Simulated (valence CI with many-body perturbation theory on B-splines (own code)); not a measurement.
## Forbidden lines of Bk46+

Method: relativistic CI+MBPT: five valence electrons over a frozen Dirac-Fock core [Kr] 4d10, radial functions for each j: 7 s, 7 p, 7 d, 7 f, 4 g, 2 h, with the one-electron correlation potential Σ1 (screened to all orders), the two-electron term Σ2, the three-electron term Σ3, Breit, model QED; selected single and double excitations, second order for the rest (own B-spline code, finite nucleus).

The last digits are not significant, and no measured levels were compared; by estimate large intervals hold to a few tenths of a per cent, small ones and those within an open d or f shell to about a per cent. Among the levels kept, up to 520 cm⁻¹ of a level comes from second order outside the variational space, and about a tenth of that is noise between levels of different J, which matters for small intervals. Only levels of the ground parity were solved; by the run's estimate the other parity begins above the list, which can be wrong where configurations are misplaced.

Lines 1 to 50 of 120 in falling wavelength, among levels below 49.635 eV, chosen from the decays that carry over 1 % of a level's rate. Wavelengths and rates use the calculated energies. S is in atomic units (e²a₀⁴ for E2 and M2, e²a₀⁶ for E3), for M1 in squared Bohr magnetons. Weak lines are less certain than strong ones. Lines between different terms over intervals too small for the method are left out, as are lines whose strength nearly cancels.

Levels are named by their leading jj configuration (3d3/2^4 stands for four electrons in 3d with j = 3/2), which in mixed levels can hold well under half, so a name can repeat and another be missing. Letters in brackets count levels of one name in rising energy.

```
λ vac (nm)                         Upper                         Lower  Type   A (s⁻¹)  S (a.u.)
      3862      (4f5/2^3 4f7/2^2) J=21/2      (4f5/2^3 4f7/2^2) J=19/2    M1  1.59e-01  7.45e+00
      1820        (4f5/2^4 4f7/2) J=13/2    (4f5/2^4 4f7/2) J=11/2 [a]    M1  2.72e+00  8.52e+00
      1379  (4f5/2^3 4f7/2^2) J=17/2 [b]      (4f5/2^3 4f7/2^2) J=19/2    M1  9.80e-01  1.72e+00
     989.7  (4f5/2^3 4f7/2^2) J=17/2 [b]  (4f5/2^3 4f7/2^2) J=15/2 [b]    M1  9.71e+00  6.28e+00
     750.9    (4f5/2^4 4f7/2) J=11/2 [a]     (4f5/2^4 4f7/2) J=9/2 [a]    M1  5.23e+01  9.86e+00
     703.0         (4f5/2^4 4f7/2) J=1/2     (4f5/2^4 4f7/2) J=3/2 [a]    M1  1.55e+02  4.00e+00
     483.3        (4f5/2^4 4f7/2) J=13/2        (4f5/2^4 4f7/2) J=15/2    M1  9.03e+01  5.29e+00
     464.0     (4f5/2^4 4f7/2) J=3/2 [b]     (4f5/2^4 4f7/2) J=5/2 [b]    M1  1.16e+02  1.72e+00
     452.2     (4f5/2^4 4f7/2) J=9/2 [b]     (4f5/2^4 4f7/2) J=7/2 [b]    M1  2.31e+02  7.92e+00
     385.6    (4f5/2^4 4f7/2) J=11/2 [b]     (4f5/2^4 4f7/2) J=9/2 [b]    M1  2.30e+02  5.86e+00
     370.6      (4f5/2^3 4f7/2^2) J=19/2  (4f5/2^3 4f7/2^2) J=17/2 [a]    M1  3.00e+02  1.13e+01
     311.5  (4f5/2^3 4f7/2^2) J=15/2 [b]  (4f5/2^3 4f7/2^2) J=13/2 [a]    M1  3.81e+02  6.83e+00
     292.1  (4f5/2^3 4f7/2^2) J=17/2 [b]  (4f5/2^3 4f7/2^2) J=17/2 [a]    M1  1.16e+01  1.93e-01
     283.1     (4f5/2^4 4f7/2) J=9/2 [b]    (4f5/2^4 4f7/2) J=11/2 [a]    M1  1.74e+02  1.47e+00
     275.1   (4f5/2^3 4f7/2^2) J=5/2 [c]   (4f5/2^3 4f7/2^2) J=7/2 [b]    M1  4.29e+02  1.99e+00
     274.3   (4f5/2^3 4f7/2^2) J=7/2 [b]   (4f5/2^3 4f7/2^2) J=5/2 [a]    M1  9.21e+02  5.64e+00
     251.0     (4f5/2^4 4f7/2) J=5/2 [b]     (4f5/2^4 4f7/2) J=7/2 [b]    M1  7.56e+02  2.66e+00
     220.8     (4f5/2^4 4f7/2) J=9/2 [a]     (4f5/2^4 4f7/2) J=7/2 [a]    M1  2.90e+03  1.16e+01
     212.5  (4f5/2^3 4f7/2^2) J=11/2 [b]  (4f5/2^3 4f7/2^2) J=11/2 [a]    M1  4.28e+02  1.83e+00
     205.6     (4f5/2^4 4f7/2) J=9/2 [b]     (4f5/2^4 4f7/2) J=9/2 [a]    M1  2.14e+02  6.90e-01
     202.3  (4f5/2^3 4f7/2^2) J=13/2 [b]  (4f5/2^3 4f7/2^2) J=11/2 [a]    M1  5.68e+02  2.44e+00
     196.4  (4f5/2^3 4f7/2^2) J=17/2 [b]  (4f5/2^3 4f7/2^2) J=15/2 [a]    M1  1.17e+01  5.90e-02
     195.8     (4f5/2^4 4f7/2) J=7/2 [c]   (4f5/2^3 4f7/2^2) J=5/2 [a]    M1  3.58e+02  7.98e-01
     188.4  (4f5/2^3 4f7/2^2) J=13/2 [c]  (4f5/2^3 4f7/2^2) J=11/2 [a]    M1  1.01e+03  3.51e+00
     179.3    (4f5/2^4 4f7/2) J=11/2 [b]        (4f5/2^4 4f7/2) J=13/2    M1  6.81e+02  1.75e+00
     178.5   (4f5/2^3 4f7/2^2) J=9/2 [c]   (4f5/2^3 4f7/2^2) J=9/2 [a]    M1  1.24e+03  2.62e+00
     167.3     (4f5/2^4 4f7/2) J=7/2 [b]     (4f5/2^4 4f7/2) J=5/2 [a]    M1  5.02e+03  6.96e+00
     163.3    (4f5/2^4 4f7/2) J=11/2 [b]    (4f5/2^4 4f7/2) J=11/2 [a]    M1  1.80e+02  3.49e-01
     160.5   (4f5/2^3 4f7/2^2) J=5/2 [c]   (4f5/2^3 4f7/2^2) J=3/2 [a]    M1  3.10e+03  2.85e+00
     139.2     (4f5/2^4 4f7/2) J=7/2 [b]     (4f5/2^4 4f7/2) J=7/2 [a]    M1  2.73e+03  2.19e+00
     134.1  (4f5/2^3 4f7/2^2) J=11/2 [a]     (4f5/2^4 4f7/2) J=9/2 [b]    M1  1.02e+03  1.10e+00
     134.1    (4f5/2^4 4f7/2) J=11/2 [b]     (4f5/2^4 4f7/2) J=9/2 [a]    M1  6.70e+02  7.19e-01
     126.4   (4f5/2^3 4f7/2^2) J=3/2 [b]     (4f5/2^4 4f7/2) J=3/2 [b]    M1  3.85e+03  1.15e+00
     122.9   (4f5/2^3 4f7/2^2) J=9/2 [b]    (4f5/2^4 4f7/2) J=11/2 [b]    M1  2.38e+03  1.64e+00
     115.3   (4f5/2^3 4f7/2^2) J=5/2 [b]     (4f5/2^4 4f7/2) J=5/2 [b]    M1  2.84e+03  9.68e-01
     108.0     (4f5/2^4 4f7/2) J=5/2 [b]     (4f5/2^4 4f7/2) J=3/2 [a]    M1  5.03e+03  1.41e+00
     106.5     (4f5/2^4 4f7/2) J=9/2 [b]     (4f5/2^4 4f7/2) J=7/2 [a]    M1  2.87e+03  1.28e+00
     104.5  (4f5/2^3 4f7/2^2) J=11/2 [b]    (4f5/2^4 4f7/2) J=11/2 [b]    M1  1.75e+03  8.86e-01
     103.2     (4f5/2^4 4f7/2) J=7/2 [c]     (4f5/2^4 4f7/2) J=5/2 [b]    M1  3.04e+03  9.89e-01
     100.4     (4f5/2^4 4f7/2) J=5/2 [b]     (4f5/2^4 4f7/2) J=5/2 [a]    M1  2.12e+03  4.77e-01
     100.1     (4f5/2^4 4f7/2) J=3/2 [b]         (4f5/2^4 4f7/2) J=1/2    M1  7.44e+02  1.11e-01
     99.97   (4f5/2^3 4f7/2^2) J=7/2 [b]     (4f5/2^4 4f7/2) J=9/2 [b]    M1  1.94e+03  5.75e-01
     99.32   (4f5/2^3 4f7/2^2) J=3/2 [b]     (4f5/2^4 4f7/2) J=5/2 [b]    M1  9.26e+03  1.34e+00
     98.49  (4f5/2^3 4f7/2^2) J=15/2 [a]        (4f5/2^4 4f7/2) J=13/2    M1  6.84e+03  3.88e+00
     96.66   (4f5/2^3 4f7/2^2) J=7/2 [a]     (4f5/2^4 4f7/2) J=7/2 [b]    M1  1.22e+04  3.28e+00
     93.30   (4f5/2^3 4f7/2^2) J=9/2 [a]     (4f5/2^4 4f7/2) J=9/2 [a]    M1  1.31e+04  3.95e+00
     93.20   (4f5/2^3 4f7/2^2) J=9/2 [b]     (4f5/2^4 4f7/2) J=9/2 [b]    M1  2.18e+04  6.54e+00
     91.00  (4f5/2^3 4f7/2^2) J=11/2 [a]    (4f5/2^4 4f7/2) J=11/2 [a]    M1  2.45e+04  8.23e+00
     90.70  (4f5/2^3 4f7/2^2) J=13/2 [a]        (4f5/2^4 4f7/2) J=13/2    M1  3.42e+04  1.33e+01
     90.39  (4f5/2^3 4f7/2^2) J=11/2 [c]    (4f5/2^4 4f7/2) J=11/2 [b]    M1  3.36e+04  1.10e+01
```

Cost: the calculation behind this took 9.3 min on one thread of Arm Neoverse V1. The host was shared, so the time is rough.
